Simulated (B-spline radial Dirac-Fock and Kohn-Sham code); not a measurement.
# The Db atom: differential elastic cross section for electrons at 17.1 keV

The computed values come from an atomic code on a B-spline grid: relativistic (Dirac) partial waves in the static field of the Dirac-Fock atom with Furness-McCarthy exchange, without polarisation or absorption potentials.

```csv
θ (°),dσ/dΩ (a₀²/sr),Sherman function
0,533,0.000
10,2.48,-0.001
20,0.323,0.013
30,0.0972,0.006
40,0.0442,-0.054
50,0.0249,-0.086
60,0.0156,-0.013
70,0.0101,0.149
80,0.00652,0.322
90,0.00426,0.377
100,0.00311,0.158
110,0.00292,-0.258
120,0.00354,-0.501
130,0.00471,-0.504
140,0.00616,-0.409
150,0.00762,-0.296
160,0.00883,-0.190
170,0.00964,-0.092
180,0.00991,0.000
```

The total elastic cross section is 2.99 a₀², the first transport cross section 0.109 a₀² and the second, weighted with (3/2) sin²θ, 0.175 a₀². The mean deflection is ⟨1 − cos θ⟩ = 0.0363, and 0.99 % of the collisions scatter beyond 90°.

On this grid of angles the cross section has a minimum near 110°.

Phase shifts modulo π (rad) for κ = −1 to −5: 1.562, -0.434, 1.433, 0.509, -0.164.
